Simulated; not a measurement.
Consider the ligand exchange at a B–C bond: `BC#CF` + `[BH2][AlH][OH]` → `B[O][AlH][BH2]` + `C#CF`.

Isolated molecules relaxed with PBE0-D4/def2-TZVP; ΔE leaves out vibrations. CCSD(T)/CBS is the MP2 limit (def2-TZVPP, def2-QZVPP) plus CCSD(T) − MP2 in def2-TZVPP, frozen cores. This one scheme is used for every species. One conformer a species, not always the lowest.

```
         species  CCSD(T)/CBS(def2) energy (Eh)
         `BC#CF`                     -201.77815
`[BH2][AlH][OH]`                     -344.39123
`B[O][AlH][BH2]`                     -369.81639
          `C#CF`                     -176.38388
```

Task: Work out ΔE.

Result: ΔE = (-369.81639) + (-176.38388) − (-201.77815) − (-344.39123) = -0.03089 Eh = -81.1 kJ/mol.

Largest T1 diagnostic among the species: 0.014.

From BLYP to BHLYP (50 % exact exchange), in def2-TZVPP and without D4, ΔE moves by −10.0 kJ/mol. At CCSD(T), def2-SVP lies −18.5 kJ/mol from the extrapolated value and def2-TZVPP −1.1 kJ/mol.

Wall times of runs on species here (4 to 9 atoms): CCSD(T)/def2-SVP single point (4 runs), 0.9 to 2 s each; PBE0-D4/def2-TZVP vibrational analysis (4 runs), 20 to 81 s each. They ran on 2 threads of various AMD EPYC and Arm Neoverse processors. The hosts were shared, so the times are rough. The program was a development build.
